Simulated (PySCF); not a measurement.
## Electron correlation in Ac²⁺ (actinium, charge +2)

[Rn] 7s1, 2S determinant. Computed with PySCF 2.14 in ANO-RCC-VTZP (9s8p6d4f2g1h, 120 functions), with scalar relativity by spin-free X2C-1e. Frozen: [Xe] 4f14 5d10; 9 electrons correlated.

| level | correlation energy (mhartree) |
| --- | --- |
| CCSD | -193.54 |
| (T) | -6.08 |
| CCSD(T) | -199.62 |

Diagnostics: T1 = 0.0075, D1 = 0.0306, largest double amplitude 0.023.

Q: Is a single reference adequate?

A: Yes, within this model without spin-orbit coupling: T1 lies below 0.03 and no double amplitude reaches 0.07.
